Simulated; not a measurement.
The curium ion Cm4.25+, configuration [Hg] 5f(up 3.5, down 3.5) 6p(up 2.5, down 2.25) (fractional occupations, a model configuration). All-electron calculation, scalar-relativistic Kohn-Sham, PBE, spin-polarised, spherical densities, point nucleus. Program: a radial shooting solver on a logarithmic mesh with Libxc functionals.

X-ray form factor f0, the Fourier transform of the density (f0(0) = 91.75):

sin(theta)/lambda (1/angstrom)  f0 (electrons)
0.05                                    90.939
0.1                                     88.637
0.15                                    85.186
0.2                                     81.035
0.25                                    76.610
0.3                                     72.239
0.4                                     64.341
0.5                                     57.803
0.6                                     52.381
0.8                                     43.810
1                                       37.338
1.25                                    31.109
1.5                                     26.099
2                                       18.852

The calculation behind this took 0.28 s (wall time) on one thread (processor not recorded).
